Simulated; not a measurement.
`C[S][GeH2][Cl]`. The species carries charge 0 and has multiplicity 1.

Z-matrix (Å, degrees):
```
C
S 1 1.815
H 1 1.089 2 110.8
H 1 1.090 2 111.3 3 123.0
H 1 1.090 2 106.4 3 -118.4
Ge 2 2.193 1 99.2 3 -61.2
Cl 6 2.164 2 109.8 1 62.6
H 6 1.531 2 108.5 1 -179.6
H 6 1.535 2 111.5 1 -53.1
```

Task: List the harmonic frequencies (cm⁻¹, unscaled) at PBE0-D4/def2-TZVP. (Best estimate.)

Result: The calculation gave: 60, 126, 144, 196, 407, 426, 493, 655, 727, 758, 842, 975, 988, 1350, 1467, 1476, 2156, 2190, 3064, 3157, 3163.

Task: Is this a minimum?

Result: Yes, all 21 modes are real.

Task: Give the ideal-gas thermochemistry at 298.15 K and 1 bar (rigid rotor, harmonic oscillator; point group C1, symmetry number 1).

Result: Zero-point energy 148.4 kJ/mol; H(298) − E = 168.9 kJ/mol; entropy 356.1 J/(mol·K), of which translation 171.9, rotation 116.5, vibration 67.7; G(298) − E = 62.8 kJ/mol. Modes under 100 cm⁻¹ are hindered rotations or soft bends, so the harmonic entropy is rough.

Wall-clock times of runs on this molecule (9 atoms): PBE0-D4/def2-TZVP relaxation, 25 s; PBE0-D4/def2-TZVP vibrational analysis, 2.1 min. They ran on 4 threads (processor not recorded). The program was a development build.
